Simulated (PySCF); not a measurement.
# Computed vibrations of [Gd(CN)2]+

[Gd(CN)2]+ (singlet in the valence; each metal's 4f electrons, 7 of them, lie in its core potential, out of spins and levels). PySCF 2.14.0, RKS BP86, Gd lcecp-1-SVP with ECP53, C def2-SVP, N def2-SVP; non-relativistic Hamiltonian with scalar-relativistic core potentials where named; density fitting; no spin-orbit coupling. Central differences of gradients.

```xyz
5

Gd    0.0000    0.0000    0.0000
C     0.0000    0.0000    2.3547
N     0.0000    0.0000    3.5412
C     0.0000    0.0000   -2.3547
N     0.0000    0.0000   -3.5412
```

Run from Python with OMP_NUM_THREADS=2. Where DIIS fails, smearing, a level shift and second-order steps follow.
It took 45 s on 2 threads of Intel(R) Xeon(R) Platinum 8259CL CPU @ 2.50GHz (Skylake/Cascade Lake), with other jobs on the host.

**Question.** What are the harmonic wavenumbers and infrared intensities?

**Answer.** Modes are labelled in D∞h; negative numbers are unstable modes, those under 60 cm⁻¹ near the noise; a finer grid moves soft modes by up to 10 cm⁻¹.
```
cm⁻¹  km/mol  symmetry
-239       –        πu
-239       –        πu
  27     9.8        πu
  27     9.8        πu
  71     0.0        πg
  71     0.0        πg
 372     0.0       σg+
 373   188.4       σu+
2119   688.4       σu+
2129     0.0       σg+
```

**Question.** Is this a minimum?

**Answer.** No: 2 unstable; the lowest moves the atoms so:
```
Gd  -0.09 -0.01  0.00
C    0.70  0.04  0.00
N   -0.10 -0.01  0.00
C    0.70  0.04  0.00
N   -0.10 -0.01  0.00
```

An lcecp potential fixes the number of 4f electrons, so in runs with it no electron can move into or out of that shell.
